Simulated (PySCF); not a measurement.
Several molecules and their computed UV-vis stick spectra, shuffled. The calculation used PySCF, TDDFT CAM-B3LYP/def2-SVPD, vertical, gas phase, core orbitals frozen in the response. Geometries: GFN2-xTB; one conformer of each isolated species. Triplets are in the Tamm–Dancoff approximation. Ions are computed without counter-ions or solvent.

A. `C1(SC1)(C)C`
B. `CCC1=CSC=C1`
C. `c1(ccc(cc1)C)C=O`
D. `F[SiH](F)F`
E. `FC1=C[P@H+]1C(F)=C(F)F`

Lowest singlet levels (six at most, fewer where fewer were computed) with oscillator strengths:

1. 215 nm (f 0.089); 207 nm (f 0.094); 202 nm (f 0.005); 195 nm (f 0.003); 186 nm (f 0.012); 179 nm (f 0.004); T1 3.84 eV
2. 222 nm (f 0.300); 200 nm (f 0.036); 197 nm (f 0.000); 196 nm (f 0.010); 182 nm (f 0.006); 170 nm (f 0.049); T1 3.79 eV
3. 317 nm (f 0.000); 246 nm (f 0.011); 236 nm (f 0.346); 193 nm (f 0.239); 187 nm (f 0.000); 183 nm (f 0.504); T1 3.39 eV
4. 115 nm (f 0.182 summed over 2 states); 108 nm (f 0.058); 108 nm (f 0.000); 107 nm (f 0.137 summed over 2 states); 105 nm (f 0.015 summed over 2 states); T1 9.79 eV
5. 258 nm (f 0.000); 201 nm (f 0.032); 194 nm (f 0.019); 176 nm (f 0.061); 172 nm (f 0.000); 169 nm (f 0.062); T1 4.41 eV

Question: Match each spectrum to its molecule.

Answer: 1 = B, 2 = E, 3 = C, 4 = D, 5 = A.
- A: S1 at 4.81 eV, HOMO→LUMO (82%); Löwdin shares by element: HOMO sulfur 75%, carbon 15% or more; LUMO sulfur 50%, carbon 24% or more, hydrogen 5% or more (atoms not listed hold the other 20%); HOMO -7.77 and LUMO 1.02 eV; point group Cs, 2 of its 6 listed states under f = 0.0005.
- B: S1 at 5.76 eV, HOMO→LUMO (85%); Löwdin shares by element: HOMO carbon 69% or more, sulfur 12% (atoms not listed hold the other 19%); LUMO carbon 53% or more, sulfur 22% (atoms not listed hold the other 25%); HOMO -7.97 and LUMO 0.78 eV.
- C: S1 at 3.91 eV, HOMO-1→LUMO (89%), HOMO-1→LUMO+5 (8%); Löwdin shares by element: HOMO carbon 62% or more (atoms not listed hold the other 38%); LUMO carbon 45% or more, oxygen 19% (atoms not listed hold the other 36%); HOMO -8.63 and LUMO -0.75 eV.
- D: S1 at 10.78 eV, HOMO→LUMO+1/LUMO+2 (≥91%); Löwdin shares by element: HOMO hydrogen 31%, silicon 28%, fluorine 28% or more; LUMO silicon 71%, fluorine 25%; HOMO -13.23 and LUMO 1.20 eV; point group C3v, 1 of its 8 listed states under f = 0.0005.
- E: S1 at 5.58 eV, HOMO→LUMO (94%); Löwdin shares by element: HOMO carbon 53% or more, fluorine 24% or more (atoms not listed hold the other 23%); LUMO carbon 38% or more, phosphorus 32% (atoms not listed hold the other 30%); HOMO -14.28 and LUMO -5.88 eV.

A slash joins orbitals within 0.01 eV of each other, whose weights are summed (≥ marks a lower bound).

Timing: 5 timed runs behind this (TDDFT CAM-B3LYP/def2-SVPD; inputs of 5 to 17 atoms) took 6.7 to 95 s of wall time each (median 56 s), on one thread of Arm Neoverse V1 (where recorded). Some hosts were shared, so the times are rough.
